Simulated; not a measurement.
The numbers below are computed, except where a source is named.
Sum of <r^2> over all electrons (bohr^2) across the periodic table, ions of charge +3 in their NIST ground configurations, period by period with the f blocks last; some elements are not shown. Level of theory: scalar-relativistic Kohn-Sham, r2SCAN, spin-unpolarised, spherical densities, finite nucleus; meta-GGA in the generalised Kohn-Sham scheme; Fermi nuclear charge, rms radius of each element as measured or else 0.836 A^(1/3) + 0.57 fm (a radial shooting solver on a logarithmic mesh with Libxc functionals).

B 0.286  C 2.15  N 3.02  O 3.41  F 3.60  Ne 3.69
Mg 3.69  Al 3.65  Si 6.91  P 8.84  S 10.5  Cl 11.5  Ar 12.1
K 12.4  Ca 12.5  Sc 12.5  Ti 12.9  V 13.2  Cr 13.3  Mn 13.3  Fe 13.2  Co 13.1  Ni 13.0  Cu 12.8  Zn 12.6  Ga 12.5  Ge 14.7  As 16.4  Se 18.5  Br 20.0  Kr 21.0
Rb 21.7  Sr 22.2  Zr 24.1  Nb 25.2  Mo 25.8  Tc 26.1  Ru 26.3  Rh 26.2  Pd 26.1  Ag 26.0  Cd 25.7  In 25.5  Sn 28.0  Sb 30.0  Te 32.8  I 34.9  Xe 36.4
Cs 37.5  Ba 38.3  Lu 31.7  Hf 33.5  Ta 34.8  W 35.7  Re 36.4  Os 36.8  Ir 37.1  Pt 37.3  Au 37.4  Hg 37.3  Tl 37.2  Pb 39.3  Bi 41.0  Po 44.2  At 46.7  Rn 48.6
Fr 50.1  Ra 51.2  Lr 46.3  Rf 51.3  Db 50.2  Sg 51.4  Bh 52.4  Hs 55.0
La 38.8  Ce 38.4  Pr 37.8  Nd 37.3  Pm 36.8  Sm 36.2  Eu 35.7  Gd 35.1  Tb 34.6  Dy 34.1  Ho 33.6  Er 33.1  Tm 32.6  Yb 32.2
Ac 52.1  Th 52.3  Pa 52.3  U 52.0  Np 51.7  Pu 51.2  Am 50.7  Cm 50.2  Bk 49.6  Cf 49.1  Es 48.5  Fm 48.0  Md 47.4  No 46.8

Cost: 102 timed runs behind this took 0.08 to 7.2 s of wall time each (median 0.16 s), on one thread (processor not recorded).
